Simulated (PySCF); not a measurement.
**Finite-field polarisability of Rn²⁺ (radon, charge +2)**

[Xe] 4f14 5d10 6s2 6p4, high-spin 3P determinant. Calculation: PySCF 2.14, in aug-cc-pwCVTZ-PP with ECP60MDF; scalar relativity through the core potential. Frozen: 5s2 5p6 5d10. Energy changes in a uniform field (μhartree):

```
axis  F (au)        HF       MP2      CCSD   CCSD(T)
   x  0.0037  -102.293  -102.653  -102.560  -102.617
   x  0.0074  -409.216  -410.658  -410.288  -410.514
   y  0.0036  -102.154  -102.665  -102.341  -102.461
   y  0.0072  -408.692  -410.739  -409.442  -409.921
```

By symmetry the remaining axis equals x.

**Question.** Derive α along x at CCSD(T) from the two fields.

**Answer.** With ΔE = −αF²/2 − γF⁴/24, α = −(16 ΔE(F) − ΔE(2F))/(6F²) = 14.99 bohr³.

**Question.** And the mean polarisability at each level?

**Answer.** The components xx, yy, zz at CCSD(T) are 14.99, 15.81, 14.99, the third axis being equal by symmetry to one of the two computed. Means: HF 15.22, MP2 15.28, CCSD 15.25, CCSD(T) 15.26 bohr³.

Spin-orbit coupling is strong in this species (close to jj coupling), so the high-spin LS determinant is a model state, not a physical level.
